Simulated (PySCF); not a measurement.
The dipole of `N#CC1=NC=NO1` from its density and from atomic charges.

Coordinates (GFN2-xTB, Å) and charges (e) from the PBE0/pcSseg-1 density (PySCF):

```
atom       x       y       z  Mulliken      IAO  Hirshfeld  ESP-fitted
  N1   3.064  -0.132   0.541   -0.1904  -0.1572    -0.1497     -0.2787
  C2   1.943  -0.055   0.331   +0.1620  +0.1381    +0.0929     +0.0668
  C3   0.557   0.035   0.075   +0.4387  +0.2704    +0.1548     +0.7870
  N4  -0.365  -0.802   0.466   -0.3931  -0.2907    -0.1668     -0.6462
  C5  -1.493  -0.254  -0.039   +0.2076  +0.0615    +0.0641     +0.4790
  N6  -1.281   0.849  -0.698   -0.0947  -0.1036    -0.0862     -0.3834
  O7   0.046   1.054  -0.635   -0.2569  -0.1198    -0.0020     -0.1251
  H8  -2.463  -0.685   0.090   +0.1269  +0.2012    +0.0929     +0.1007
```

**Question.** Compute μ = Σ q r for each scheme (1 e·Å = 4.803 D) and compare with the dipole of the full density.

**Answer.** The full density gives (-2.54, -0.38, -0.13) D, 2.57 D in size; dipole vectors point from the negative to the positive end.

```
    scheme     μx     μy     μz  size (D)  share of the full size (%)  angle to the full dipole (°)
  Mulliken  -1.89  -0.69   0.16      2.02                          79                            14
       IAO  -2.00  -0.54   0.05      2.07                          81                             8
 Hirshfeld  -1.66  -0.01  -0.24      1.68                          65                            10
ESP-fitted  -2.54  -0.33  -0.16      2.56                         100                             1
```

**Question.** Which set comes closest?

**Answer.** Length of the difference vector: ESP-fitted 0.06 D, IAO 0.58 D, Mulliken 0.77 D, Hirshfeld 0.96 D. Closest: ESP-fitted. ESP charges are fitted to the potential around the molecule, whose slowest-falling term is the dipole's. The schemes that divide the density aren't constrained to reproduce the dipole.

**Question.** What is left for the Hirshfeld atoms' own dipoles?

**Answer.** The Hirshfeld atoms' densities add up to the full density, so μ = Σ q r + Σ (atomic dipoles). The atomic dipoles sum to (-2.54, -0.38, -0.13) − (-1.66, -0.01, -0.24) = (-0.88, -0.37, 0.11) D, 0.96 D in size.

**Question.** With the origin at the mean of the coordinates, (0.001, 0.001, 0.016) Å, which are the largest single terms, by size, of the IAO dipole along the direction of the full one?

**Answer.** H8 +2.45, N1 +2.29, C2 -1.28, C3 -0.72, N4 -0.64 D; all 8 atoms together +2.06 D. The single terms depend on the origin, their sum doesn't.

**Question.** Give the size of the full dipole in other units.

**Answer.** 2.57 D = 1.010 au = 0.535 e·Å = 8.56 × 10⁻³⁰ C·m.

Isolated species at its GFN2-xTB geometry, gas phase.

Timing: the PBE0/pcSseg-1 NMR shielding run behind this (8 atoms in its input) took 9.8 s on one thread of Arm Neoverse V2, with a peak memory of 0.54 GiB. The host was shared with other jobs, which can slow a run.
